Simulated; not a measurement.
**Energy profile**

The step: CH₆OSi ([CH3][O][SiH3]) + H₂S → SiH₄S ([SiH3][SH]) + CH₄O ([CH3][OH]); bonds formed: Si1–S8, O2–H7; bonds broken: Si1–O2, H7–S8 (atoms numbered as in the saddle structure below).

```
12
angstrom
Si -0.1067 0.9167 0.9033
O 0.0164 -0.1814 -0.5438
C -0.9810 -1.1063 -0.9900
H -1.5808 1.0751 0.6094
H 0.3793 2.3111 0.8019
H -0.1235 0.2620 2.2328
H 1.0219 -0.4819 -0.3724
S 2.3181 0.1343 0.7769
H -1.9533 -0.6439 -0.8293
H -0.8245 -1.2933 -2.0512
H -0.9111 -2.0353 -0.4225
H 2.7452 1.0429 -0.1154
```

Electronic energies by CCSD(T) at an estimated basis limit (MP2 extrapolated from triple and quadruple zeta, plus CCSD(T) − MP2 in triple zeta), on PBE0-D4/def2-TZVP structures; CH8OSSi, closed shell; no counterpoise correction. Computed with an electronic-structure code (basis: def2-TZVPP and def2-QZVPP); correlated methods freeze the cores. Extrapolation: Hartree–Fock as exp(−7.88 √X), correlation as X^−2.97.

Give the profile in kJ/mol, counted from the separated reactants. (An estimate is asked for; the value comes from the calculation.)

Computed:
| point | kJ/mol |
| --- | --- |
| separated: CH6OSi (linked as [CH3][O][SiH3]; Si1, O2, C3, H4, H5, H6, H9, H10, H11; singlet) + H2S (H7, S8, H12; singlet) | 0.0 |
| start structure | -13.4 |
| saddle | 112.0 |
| end structure | 16.9 |
| separated: SiH4S (linked as [SiH3][SH]; Si1, H4, H5, H6, S8, H12; singlet) + CH4O (linked as [CH3][OH]; O2, C3, H7, H9, H10, H11; singlet) | 32.3 |

T1 diagnostic: at most 0.012.

For scale, one of the runs: CCSD(T)/def2-TZVPP, 258 basis functions, launched by `dft run in.yaml --threads 4 --pin off --events-out ev --progress --plain --max-ram 9574MiB`. Hardware: 4 CPU threads of an Intel Xeon, shared host. Wall time 2.7 min; peak host memory 5.7 GiB.
